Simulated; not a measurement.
Neutral tellurium, 52 electrons, occupied as [Kr] 4d10 5s2 5p4. Calculated with a radial shooting solver on a logarithmic mesh with Libxc functionals: scalar-relativistic Kohn-Sham, exchange-only PBE, spin-polarised, spherical densities, point nucleus; open shells are filled with parallel spins first (spin-orbit coupling, left out, can overturn this in heavy ions).

Unscreened Slater integrals over Kohn-Sham orbitals (cm^-1). They are taken over the spin-up orbitals.

F0(5p,5p): 73936
F2(5p,5p): 38829
F0(5p,5s): 82226
G1(5p,5s): 52383
F0(5p,4d): 94636
F2(5p,4d): 23665
G1(5p,4d): 7417.1
G3(5p,4d): 6662.2
F0(5s,5s): 94527
F0(5s,4d): 116600
G2(5s,4d): 14349
F0(4d,4d): 203530
F2(4d,4d): 102520
F4(4d,4d): 67777

Derived for the open shells (J is the average intra-shell exchange parameter used in DFT+U). 5p: J = F2/5 = 7766 cm^-1.

Time and hardware: the run behind this needed 0.22 s of wall time on one thread (processor not recorded).
